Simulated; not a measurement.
Reaction (redistribution): `C=[CH][Ga]([F])[F]` + `C[O][SnH3]` → `C[O][Ga]([F])[F]` + `C=[CH][SnH3]`

Program: an electronic-structure code. Geometries: PBE0-D4/def2-TZVP. ΔE: electronic, gas phase. CCSD(T)/CBS is the MP2 limit (def2-TZVPP, def2-QZVPP) plus CCSD(T) − MP2 in def2-TZVPP, frozen cores. Elements past krypton have def2 core potentials. For Ga, Sn outer-core shells are correlated without core-valence functions, which leaves a few kJ/mol of doubt a bond. Scalar relativity is left out up to krypton. One conformer a species, not always the lowest.

| species | CCSD(T)/def2-SVP energy (Eh) |
| --- | --- |
| `C=[CH][Ga]([F])[F]` | -2200.09018 |
| `C[O][SnH3]` | -329.94968 |
| `C[O][Ga]([F])[F]` | -2237.14104 |
| `C=[CH][SnH3]` | -292.90447 |

Task: Work out ΔE.

Result: ΔE = (-2237.14104) + (-292.90447) − (-2200.09018) − (-329.94968) = -0.00565 Eh = -14.8 kJ/mol. CCSD(T)/CBS gives +2.2 kJ/mol.

Largest T1 diagnostic among the species: 0.014.

From PBE to PBE0 (25 % exact exchange), in def2-TZVPP and without D4, ΔE moves by −3.2 kJ/mol. At CCSD(T), def2-SVP lies −17.1 kJ/mol from the extrapolated value and def2-TZVPP −10.7 kJ/mol. In def2-TZVPP, CCSD(T) changes the Hartree–Fock value by −5.8 kJ/mol (the triples alone add −0.2 kJ/mol) and MP2 changes it by −7.9 kJ/mol.

Wall-clock times of runs on species here (8 to 9 atoms): PBE0-D4/def2-TZVPP single point (4 runs), 1.3 to 7 s each; PBE0-D4/def2-TZVP vibrational analysis (4 runs), 58 s to 5.2 min each. They ran on 2 to 4 threads of Intel Xeon 6975P-C (where recorded). Some hosts were shared with other jobs. The program was a development build.
